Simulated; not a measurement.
Polarisability of the actinium ion Ac7+, [Hg] 6p2, at imaginary frequency. All-electron calculation, non-relativistic Kohn-Sham, exchange-only LDA, spin-unpolarised, spherical densities, point nucleus; relativity is left out, which matters for an element this heavy. Program: a radial shooting solver on a logarithmic mesh with Libxc functionals. Response by self-consistent Sternheimer equations with the Hartree and adiabatic exchange-only LDA kernel.

w (hartree),alpha1(iw) (bohr^3)
0.00266,5.438
0.0143,5.437
0.0360,5.429
0.0697,5.404
0.118,5.341
0.186,5.206
0.280,4.950
0.413,4.513
0.605,3.865
0.892,3.046
1.35,2.186
2.12,1.427
3.59,0.8119
6.94,0.3447
17.5,0.08832

Static values: alpha1 = 5.438 bohr^3 (0.8058 angstrom^3; uncoupled 10.11). C6 = 24.97, triple-dipole C9 = 91.80 atomic units. One-pole (London) frequency 4 C6 / (3 alpha1^2) = 1.126 hartree, against 3.143 for minus the highest occupied eigenvalue. The dipole shielding factor is 0.921, as the force sum rule N/Z = 0.921 demands.

Time and hardware: the run behind this needed 0.66 s (wall time) on one thread (processor not recorded).
